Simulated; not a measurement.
Neutral livermorium, configuration [Rn] 5f14 6d8 7s2 7p4 6f2 (a chosen configuration; the ground configuration is not known).

Method: scalar-relativistic Kohn-Sham, MS2 meta-GGA, spin-unpolarised, spherical densities, finite nucleus; meta-GGA in the generalised Kohn-Sham scheme; Fermi nuclear charge, rms radius 6.12 fm (estimated from 0.836 A^(1/3) + 0.57 fm); computed with a radial shooting solver on a logarithmic mesh with Libxc functionals.

Energy parts (hartree):
| part | energy |
|---|---|
| total | -51642.3414 |
| kinetic | 70723.2870 |
| electron-nucleus | -139666.0279 |
| Hartree | 18026.6979 |
| exchange-correlation | -726.2984 |

Orbitals (lengths in bohr, moments of r in powers of bohr; r(90%) holds 90 % of the orbital's charge):
orbital  occ.  eigenvalue (hartree)  r(90%)   <1/r>
1s          2             -7795.274  0.0176   206.4
2s          2             -1617.905  0.0611   48.69
2p          6             -1181.569  0.0654   32.97
3s          2             -438.4479   0.149   17.13
3p          6             -322.6080   0.168   12.93
3d         10             -257.5690   0.160   11.53
4s          2             -128.4740   0.307   7.446
4p          6             -91.06401   0.352   5.907
4d         10             -66.31630   0.372   5.257
4f         14             -44.08714   0.363   4.881
5s          2             -35.26133   0.593   3.533
5p          6             -22.74721   0.696   2.841
5d         10             -13.60335   0.793   2.435
5f         14              -5.33211   0.952   2.022
6s          2              -7.69357    1.18   1.650
6p          6              -4.13031    1.47   1.271
6d          8              -1.56502    1.96  0.9543
6f          2              -0.01687    15.5  0.1689
7s          2              -1.27040    2.62  0.7009
7p          4              -0.53839    3.68  0.4919
7d          0              -0.10883    7.18  0.2704

The highest occupied level is 6f at -0.459 eV. The configuration is held as typed, so some empty levels lie below it. The electron density at the nucleus is 5.912e+07 e/bohr^3 (large components only). The density falls to 0.001 e/bohr^3 at r = 4.67 bohr. Summed over all electrons, <r^2> = 287.0 bohr^2, which gives a Langevin (diamagnetic) susceptibility term of -227 x 10^-6 cm^3/mol.

Timing: the calculation behind this needed 0.32 s of wall time on one thread of Arm Neoverse N1. The host was shared, so the time is rough.
